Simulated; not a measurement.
Consider the hydrogenolysis of a Ge–N bond: `[NH2][GeH2][CH]=[Se]` + H₂ → `[GeH3][CH]=[Se]` + NH₃.

Program: an electronic-structure code. Geometries: PBE0-D4/def2-TZVP. ΔE: electronic, gas phase. CBS: MP2 limit from def2 TZ/QZ plus the TZ coupled-cluster correction, frozen cores. This one scheme is used for every species. Functionals use def2-TZVPP. For Ge, Se outer-core shells are correlated without core-valence functions, which leaves a few kJ/mol of doubt a bond. Scalar relativity is left out up to krypton. Each species was taken in one conformer, which may not be the lowest.

`[NH2][GeH2][CH]=[Se]`:

Cartesian coordinates in Å:
```
N 0.627 -1.077 -1.119
Ge 0.667 -0.067 0.406
C -0.980 0.970 0.694
Se -2.352 0.933 -0.394
H -0.121 -1.759 -1.118
H 0.521 -0.518 -1.957
H 1.838 0.924 0.300
H 0.848 -1.010 1.607
H -1.047 1.604 1.580
```

H₂:

```xyz
2

H    -0.279    0.158    0.190
H     0.279   -0.158   -0.190
```

`[GeH3][CH]=[Se]`:

```xyz
7

Ge   -0.163    0.820   -0.093
C     0.081   -1.104    0.138
Se    1.630   -1.919    0.129
H     1.212    1.480   -0.215
H    -0.938    1.372    1.118
H    -1.006    1.061   -1.358
H    -0.815   -1.710    0.280
```

NH₃:

Z-matrix (Å, degrees):
```
N
H 1 1.013
H 1 1.013 2 107.1
H 1 1.013 2 107.1 3 -114.5
```

CCSD(T)/CBS gives -13.1 kJ/mol.

Task: Another level gave -16.8 kJ/mol. Which?
A. CAM-B3LYP-D4/def2-TZVPP
B. HF/def2-TZVPP
C. revPBE/def2-TZVPP
D. BLYP-D4/def2-TZVPP

Result: A. CAM-B3LYP-D4 -16.8, revPBE -22.4, BLYP-D4 -11.4, HF/def2-TZVPP -27.1 kJ/mol.

Largest T1 diagnostic among the species: 0.014.

Leaving LDA and LC-ωPBE aside and taking each functional with its dispersion term where it has one, the values, not all of them listed here, spread over 11.8 kJ/mol, from B97M-V to revPBE-D4. LDA lies +3.1 kJ/mol from PBE without D4. In def2-TZVPP, CCSD(T) changes the Hartree–Fock value by +14.9 kJ/mol (the triples alone add +4.1 kJ/mol) and MP2 changes it by +21.3 kJ/mol. The D4 term adds +8.9 kJ/mol with B3LYP and +4.9 kJ/mol with PBE0; it sums over pairs of atoms, weighted by their polarisabilities, and B3LYP, whose exchange is more repulsive, gets the larger term.

CCSD(T)/CBS has its own doubt, a few kJ/mol and more with outer-core shells, so smaller differences from it don't rank the levels.

B3LYP here is the variant with VWN-RPA as its local correlation; programs differ in this.

Wall times of runs on species here (2 to 9 atoms): BLYP-D4/def2-TZVPP single point (4 runs), 0.1 to 3.1 s each; PBE0-D4/def2-TZVPP single point (4 runs), 0.05 to 4 s each; LC-wPBE/def2-TZVPP single point (3 runs), 0.75 to 3.3 s each; B3LYP-D4/def2-TZVPP single point (4 runs), 0.1 to 6 s each; PBE0-D4/def2-TZVP relaxation (4 runs), 0.15 to 26 s each; PBE0-D4/def2-TZVP vibrational analysis (4 runs), 0.15 s to 2.3 min each. They ran on 2 to 4 threads of various AMD EPYC and Arm Neoverse processors (where recorded). Some hosts were shared with other jobs. The program was a development build.
